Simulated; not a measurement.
Polarisability of the lawrencium ion Lr+, [Rn] 5f14 7s2, at imaginary frequency. Method: scalar-relativistic Kohn-Sham, LDA (Slater exchange, Perdew-Wang correlation), spin-polarised, spherical densities, finite nucleus; Fermi nuclear charge, rms radius 5.95 fm (estimated from 0.836 A^(1/3) + 0.57 fm); computed with a radial shooting solver on a logarithmic mesh with Libxc functionals. Response by self-consistent Sternheimer equations with the Hartree and adiabatic LDA kernel, the relativistic mass of each level held fixed and spin-orbit coupling left out.

w (hartree)  alpha1(iw) (bohr^3)  alpha2(iw) (bohr^5)
0.00266                    45.87                640.1
0.0143                     45.73                635.7
0.0360                     44.95                612.8
0.0697                     42.62                551.2
0.118                      37.77                449.0
0.186                      30.42                334.0
0.280                      22.24                233.3
0.413                      15.24                154.1
0.605                      10.18                95.65
0.892                      6.764                55.66
1.35                       4.398                30.30
2.12                       2.664                15.12
3.59                       1.394                6.511
6.94                      0.5514                2.129
17.5                      0.1243               0.3965

Static values: alpha1 = 45.87 bohr^3 (6.798 angstrom^3; uncoupled 79.48), alpha2 = 640.3 bohr^5, alpha3 = 6281 bohr^7. C6 = 466.9, C8 = 26790, triple-dipole C9 = 14680 atomic units. One-pole (London) frequency 4 C6 / (3 alpha1^2) = 0.296 hartree, against 0.432 for minus the highest occupied eigenvalue.

The calculation behind this took 1.9 s on one thread (processor not recorded).
